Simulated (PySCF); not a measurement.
Gas-phase reaction: 2 Zn + C4H8 (1-butene) = 2 ZnCH3 + C2H2 (acetylene)

Method: PySCF energies plus ideal-gas RRHO corrections (1 bar). † marks an energy on the PBE0/def2-TZVP geometry and frequencies; other levels use their own. MP2 freezes the core. Open shells (unrestricted): ZnCH3 (multiplicity 2); the rest are closed-shell singlets. Zn: all electrons, no relativistic terms. ZnCH3: computed as isolated molecules; such fragments, hydroxides, amides, oligomers or adducts are transient or little studied in the gas. MP2 isn't extrapolated to the basis-set limit.

PBE/def2-SVP gives ΔH°(298 K) = 384 kJ.

Question: What do MP2/def2-TZVPP†, BLYP/def2-TZVP†, M06-2X/def2-TZVP† give?

Answer: MP2/def2-TZVPP†: 359 kJ; BLYP/def2-TZVP†: 382 kJ; M06-2X/def2-TZVP†: 379 kJ. For scale, ΔH°(298 K) is 384 kJ at this level, 392 kJ at ωB97M-V/def2-TZVP†, and runs from 304 to 420 kJ over the 19 levels computed († marks an energy on the PBE0/def2-TZVP geometry).
